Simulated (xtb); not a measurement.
Here is a job for xtb.
```
$ xtb mol.xyz --gfn 2 --uhf 1 --opt vtight --json

# file mol.xyz
5

C     -0.62749303     0.58450427    -0.00720670
C      0.48014688    -0.01852582    -0.03838525
F     -1.82154855    -0.12038462     0.06122206
H      0.55440858    -1.05903957     0.02097912
H      1.37172587     0.63178176    -0.03436417
```

### Question
What dipole moment does xtb 6.7.1 with GFN2-xTB give?

### Answer
1.66 D

### Question
Estimate the total energy at the end of the optimisation that GFN2-xTB returns for this input.

### Answer
-9.8938 Eh
